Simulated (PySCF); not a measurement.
Cl2, singlet, geometry from GFN2-xTB.

PySCF was given this input:
```python
from pyscf import gto, scf, dft

mol = gto.M(
    atom='''
Cl   -0.000000   -0.000000   -1.008426
Cl    0.000000    0.000000    1.008426
''',
    basis='aug-pcseg-1',
    charge=0,
    spin=0,
    verbose=4,
)

mf = dft.RKS(mol)
mf.xc = 'b3lyp'
mf = mf.density_fit(auxbasis='def2-universal-jkfit')
mf.kernel()
```

Q: Estimate the number of basis functions that DF-B3LYP/aug-pcseg-1 returns for this input.

A: 54
